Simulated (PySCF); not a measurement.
C4H10N, SMILES CC(C)([CH2])N, multiplicity 2. Coordinates come from a PBE-D3(BJ)/def2-SVP optimisation. The isomer is the one that the SMILES or the coordinates give; other isomers of the formula were not compared. Other conformers were not sampled.

All values below come from PBE-D3(BJ)/def2-SVP (PySCF).

Harmonic wavenumbers (cm⁻¹): 211, 253, 274, 310, 312, 340, 382, 428, 439, 548, 756, 837, 886, 916, 918, 964, 977, 1079, 1135, 1239, 1289, 1338, 1338, 1382, 1402, 1406, 1416, 1430, 1573, 2965, 2969, 3053, 3055, 3057, 3075, 3078, 3171, 3371, 3456. Rotational constants (GHz): 4.808, 4.694, 4.485; symmetry number 1.

Task: Work out the zero-point energy and the ideal-gas rigid-rotor harmonic-oscillator thermochemistry at 298.15 K and 1 atm.

Result: ZPE = ½ Σ hcν = ½ × 57031 cm⁻¹ = 81.53 kcal/mol. H − E(el) = 86.58 kcal/mol. Entropy in cal/(mol K): translation 38.74, rotation 25.57, vibration 13.89, spin 1.38, total 79.57. G − E(el) = 62.86 kcal/mol. Cp = 28.93 cal/(mol K).
